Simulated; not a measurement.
Polarisability of the gadolinium ion Gd+, [Xe] 4f7 5d1 6s1, at imaginary frequency. Calculated with a radial shooting solver on a logarithmic mesh with Libxc functionals: scalar-relativistic Kohn-Sham, LDA (Slater exchange, Perdew-Wang correlation), spin-polarised, spherical densities, finite nucleus; open shells are filled with parallel spins first (spin-orbit coupling, left out, can overturn this in heavy ions); Fermi nuclear charge, rms radius 5.1569 fm. Response by self-consistent Sternheimer equations with the Hartree and adiabatic LDA kernel, the relativistic mass of each level held fixed and spin-orbit coupling left out.

w (hartree),alpha1(iw) (bohr^3)
0.00266,63.93
0.0143,63.43
0.0360,60.79
0.0697,53.78
0.118,42.35
0.186,30.03
0.280,20.22
0.413,13.53
0.605,9.126
0.892,6.081
1.35,3.830
2.12,2.166
3.59,1.049
6.94,0.3999
17.5,0.09173

Static values: alpha1 = 63.95 bohr^3 (9.476 angstrom^3; uncoupled 95.49). C6 = 582.3, triple-dipole C9 = 25340 atomic units. One-pole (London) frequency 4 C6 / (3 alpha1^2) = 0.190 hartree, against 0.339 for minus the highest occupied eigenvalue.

The run behind this took 2.7 s on one thread (processor not recorded).
